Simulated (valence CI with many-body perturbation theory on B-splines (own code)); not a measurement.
# Mt³⁸⁺: calculated level list

Method: configuration interaction combined with many-body perturbation theory (CI+MBPT): three valence electrons over a frozen Dirac-Fock core [Xe] 4f14, radial functions for each j: 7 s, 7 p, 8 d, 6 f, 4 g, 1 h, with the one-electron correlation potential Σ1 (screened to all orders), the two-electron term Σ2, the three-electron term Σ3, Breit, model QED; selected single and double excitations, second order for the rest, scaled by the run's own slope (own B-spline code, finite nucleus).

The last digits are not significant, and no measured levels were compared; by estimate large intervals hold to a few tenths of a per cent, small ones and those within an open d or f shell to about a per cent. Only levels of the ground parity were solved; by the run's estimate the other parity begins above the list, which can be wrong where configurations are misplaced.

Levels 1 to 19 of 19, with energies above the lowest level, (5d3/2^3) J=3/2. "Leading %" is the weight of the configuration and term that name the level; weights of strongly mixed levels are sums over their largest components and can fall short, so below about 35 % the name and the second component can differ from the true leading terms, or belong to a minority configuration. In the jj column 3d3/2^4 stands for four electrons in 3d with j = 3/2.

| No. | Configuration | Term | J | E (cm⁻¹) | Leading % | Leading jj | Second component | g |
| --- | --- | --- | --- | --- | --- | --- | --- | --- |
| 1 | 5d3 | 2D | 3/2 | 0 | 42 | 5d3/2^3 (99 %) | 40 % 5d3 4F | 0.751 |
| 2 | 5d3 | 4F | 5/2 | 254360 | 79 | 5d3/2^2 5d5/2 (100 %) | 18 % 5d3 2D | 1.063 |
| 3 | 5d3 | 4P | 3/2 | 267380 | 38 | 5d3/2^2 5d5/2 (99 %) | 34 % 5d3 4F | 1.163 |
| 4 | 5d3 | 4P | 1/2 | 281330 | 56 | 5d3/2^2 5d5/2 (100 %) | 44 % 5d3 2P | 1.790 |
| 5 | 5d3 | 2H | 9/2 | 281340 | 49 | 5d3/2^2 5d5/2 (100 %) | 40 % 5d3 2G | 1.030 |
| 6 | 5d3 | 2G | 7/2 | 281640 | 50 | 5d3/2^2 5d5/2 (99 %) | 27 % 5d3 4F | 1.037 |
| 7 | 5d3 | 2D | 5/2 | 339910 | 50 | 5d3/2^2 5d5/2 (98 %) | 26 % 5d3 4P | 1.215 |
| 8 | 5d3 | 4F | 7/2 | 530970 | 71 | 5d3/2 5d5/2^2 (99 %) | 26 % 5d3 2G | 1.140 |
| 9 | 5d3 | 4F | 9/2 | 544740 | 48 | 5d3/2 5d5/2^2 (99 %) | 40 % 5d3 2H | 1.135 |
| 10 | 5d3 | 4P | 3/2 | 553980 | 40 | 5d3/2 5d5/2^2 (100 %) | 36 % 5d3 2D | 1.105 |
| 11 | 5d3 | 2P | 1/2 | 561420 | 56 | 5d3/2 5d5/2^2 (100 %) | 44 % 5d3 4P | 1.539 |
| 12 | 5d3 | 4P | 5/2 | 562350 | 48 | 5d3/2 5d5/2^2 (99 %) | 30 % 5d3 2D | 1.333 |
| 13 | 5d3 | 2H | 11/2 | 568490 | 100 | 5d3/2 5d5/2^2 (100 %) |  | 1.087 |
| 14 | 5d3 | 2D | 5/2 | 587800 | 44 | 5d3/2 5d5/2^2 (99 %) | 43 % 5d3 2F | 1.079 |
| 15 | 5d3 | 2F | 7/2 | 587810 | 75 | 5d3/2 5d5/2^2 (99 %) | 23 % 5d3 2G | 1.082 |
| 16 | 5d3 | 2D | 3/2 | 637560 | 84 | 5d3/2 5d5/2^2 (99 %) | 12 % 5d3 2P | 0.858 |
| 17 | 5d3 | 2G | 9/2 | 821120 | 48 | 5d5/2^3 (99 %) | 41 % 5d3 4F | 1.177 |
| 18 | 5d3 | 2P | 3/2 | 851530 | 45 | 5d5/2^3 (99 %) | 37 % 5d3 2D | 1.169 |
| 19 | 5d3 | 2D | 5/2 | 876810 | 58 | 5d5/2^3 (99 %) | 21 % 5d3 2F | 1.179 |

The ionisation energy to 5d2 3F_2 of the next ion comes out as 1354 eV (NIST: 1352 ± 4 eV (theoretical)). All 19 levels together are meant to be complete up to 911900 cm⁻¹.

The run behind this took 59 s of wall time on one thread of Arm Neoverse V1. The host was shared, so the time is rough.
